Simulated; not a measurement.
Results of a calculation; reference values are marked as such.
All-electron atom: Ra XLII in [Kr] 4d10 4f1 (the NIST ground configuration). Code: a radial shooting solver on a logarithmic mesh with Libxc functionals. Model: scalar-relativistic Kohn-Sham, r2SCAN, spin-polarised, spherical densities, finite nucleus; open shells are filled with parallel spins first (spin-orbit coupling, left out, can overturn this in heavy ions); meta-GGA in the generalised Kohn-Sham scheme; Fermi nuclear charge, rms radius 5.7211 fm.

Radial electron density D(r) = 4 pi r^2 rho(r):

```
   r/bohr * D(r) (the largest magnitude, 171, reaches the edge; | marks zero)
 0.002131 |              *
 0.002403 |                *
 0.002709 |                  *
 0.003055 |                     *
 0.003444 |                       *
 0.003883 |                          *
 0.004378 |                             *
 0.004936 |                               *
 0.005566 |                                  *
 0.006275 |                                    *
 0.007075 |                                      *
 0.007978 |                                       *
 0.008995 |                                       *
  0.01014 |                                       *
  0.01143 |                                       *
  0.01289 |                                     *
  0.01454 |                                    *
  0.01639 |                                   *
  0.01848 |                                   *
  0.02083 |                                   *
  0.02349 |                                     *
   0.0267 |                                        *
   0.0301 |                                            *
  0.03394 |                                                 *
  0.03827 |                                                    *
  0.04315 |                                                      *
  0.04865 |                                                      *
  0.05485 |                                                   *
  0.06185 |                                                *
  0.06973 |                                            *
  0.07862 |                                           *
  0.08864 |                                            *
  0.09995 |                                               *
   0.1127 |                                                 *
   0.1271 |                                                  *
   0.1433 |                                              *
   0.1615 |                                       *
   0.1821 |                              *
   0.2053 |                        *
   0.2315 |                     *
    0.261 |                       *
   0.2943 |                         *
   0.3318 |                        *
   0.3741 |                     *
   0.4218 |               *
   0.4756 |        *
   0.5363 |    *
   0.6046 | *
   0.6817 |*
   0.7686 *
   0.8667 *
   0.9771 *
    1.102 *
```

D(r) has 4 maxima, at r = 0.00936, 0.0453, 0.122, 0.311 bohr, and minima at 0.0185, 0.0799, 0.233 bohr, inside which lie 1.85, 10.96, 29.20 electrons.

Time and hardware: the calculation behind this took 5.4 s of wall time on one thread (processor not recorded).
